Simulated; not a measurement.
```yaml
crystal:
  periodic: [true, true, true]
  atoms:
    - {symbol: C, position_ang: [-0.279895, 1.252046, 0.473892]}
    - {symbol: C, position_ang: [0.699902, 0.465875, 0.045156]}
    - {symbol: Sn, position_ang: [0.312266, -1.334475, -1.028632]}
    - {symbol: Cl, position_ang: [-2.008322, -1.639182, -0.791847]}
    - {symbol: H, position_ang: [-0.072488, 2.170846, 1.017888]}
    - {symbol: H, position_ang: [-1.326854, 1.009496, 0.315868]}
    - {symbol: H, position_ang: [1.739116, 0.744108, 0.204728]}
    - {symbol: H, position_ang: [1.028474, -2.725913, -0.292854]}
basis:
  gaussian: {orbitals: STO-3G}
magnetization: {spin_polarized: true, initial_magnetization: 1}
hamiltonian: {xc: {name: BHLYP}}
accuracy: high
output: {forces: true}
```

```sh
$ dft run in.yaml --threads 4 --pin off --events-out ev --progress --plain --max-ram 10444MiB
```

Shortened log:

```
Error: YAML parse error: error: line 2 column 3: crystal: missing field `lattice` (a structure is typed as `lattice` and `atoms`, a molecule's as `atoms` in Å alone, or read from a run's directory, `checkpoint`)
 --> <input>:2:3
1 | crystal:
2 |   periodic: [true, true, true]
3 |   atoms:
4 |     - {symbol: C, position_ang: [-0.279895, 1.252046, 0.473892]}
```

What is wrong with this run?

The molecule is marked periodic without a cell. The input was rejected before any iteration.
